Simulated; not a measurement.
`O[SiH2]C[SiH](O)F` + `C[SiH](O)O` → `C[Si@H](O)O[Si@@H](O)F` + `C[SiH2]O`  (ligand exchange at the Si–C bond)

Isolated molecules relaxed with PBE0-D4/def2-TZVP; ΔE leaves out vibrations. CCSD(T)/CBS is the MP2 limit (def2-TZVPP, def2-QZVPP) plus CCSD(T) − MP2 in def2-TZVPP, frozen cores. This one scheme is used for every species. Functionals use def2-TZVPP. One conformer a species, not always the lowest.

`O[SiH2]C[SiH](O)F`:

Cartesian coordinates in Å:
```
O -0.272 1.451 1.159
Si -0.361 1.353 -0.502
C 0.539 -0.209 -0.948
Si 0.161 -1.650 0.167
O 0.441 -1.271 1.723
F -1.380 -2.015 -0.069
H -0.690 2.198 1.590
H 0.271 2.559 -1.105
H -1.781 1.305 -0.936
H 1.618 -0.020 -0.906
H 0.293 -0.474 -1.982
H 0.937 -2.869 -0.141
H 0.225 -0.356 1.948
```

`C[SiH](O)O`:

Z-matrix (Å, degrees):
```
C
Si 1 1.852
H 1 1.093 2 111.0
H 1 1.093 2 110.6 3 119.4
H 1 1.092 2 110.8 3 -120.4
O 2 1.647 1 105.2 3 -58.4
O 2 1.646 1 112.8 3 64.2
H 2 1.484 1 113.0 3 -179.4
H 6 0.958 2 117.2 1 -175.7
H 7 0.958 2 117.6 1 -54.3
```

`C[Si@H](O)O[Si@@H](O)F`:

Z-matrix (Å, degrees):
```
C
Si 1 1.844
H 1 1.092 2 111.0
H 1 1.092 2 110.7 3 -120.5
H 1 1.093 2 110.3 3 119.9
O 2 1.659 1 108.0 3 -64.9
O 2 1.640 1 110.0 3 177.2
H 2 1.484 1 113.4 3 56.2
H 6 0.958 2 117.1 1 144.7
Si 7 1.626 2 135.0 1 103.2
O 10 1.624 7 111.1 2 -18.2
F 10 1.591 7 107.1 2 102.4
H 10 1.467 7 111.4 2 -140.3
H 11 0.964 10 115.7 7 31.8
```

`C[SiH2]O`:

Cartesian coordinates in Å:
```
C 1.035 0.264 -0.485
Si -0.575 -0.495 0.066
O -1.150 0.177 1.461
H 1.402 -0.239 -1.384
H 1.797 0.172 0.292
H 0.916 1.325 -0.724
H -0.392 -1.933 0.381
H -1.576 -0.354 -1.031
H -1.457 1.083 1.425
```

```tsv
level	ΔE (kJ/mol)
PBE0-D4	-105.9
ωB97M-V	-111.8
```

Question: What does CCSD(T)/CBS give? (Estimate.)

Answer: the program gave: -113.9 kJ/mol. The listed levels differ from it by 8.0, 2.1 kJ/mol.

Largest T1 diagnostic among the species: 0.012.

From PBE to PBE0 (25 % exact exchange), in def2-TZVPP and without D4, ΔE moves by −5.3 kJ/mol. In def2-TZVPP, CCSD(T) changes the Hartree–Fock value by +22.0 kJ/mol (the triples alone add +3.0 kJ/mol) and MP2 changes it by +22.7 kJ/mol.

CCSD(T)/CBS has its own doubt, a few kJ/mol and more with outer-core shells, so smaller differences from it don't rank the levels.

Wall times of runs on species here (9 to 14 atoms): PBE0-D4/def2-TZVPP single point (4 runs), 1.9 to 10 s each on 2 threads, plus one NVIDIA H100 GPU for 2 of the runs; CCSD(T)/def2-QZVPP single point, 12 s on one NVIDIA H100 GPU, with 2 threads; PBE0-D4/def2-TZVP relaxation (4 runs), 21 s to 1.8 min each on 2 threads, plus one NVIDIA H100 GPU for 2 of the runs; PBE0-D4/def2-TZVP vibrational analysis (2 runs), 1.9 to 2.1 min each on 2 threads. The processor was AMD EPYC 7R13 (where recorded). Some hosts and some GPUs were shared, and the program was a development build.
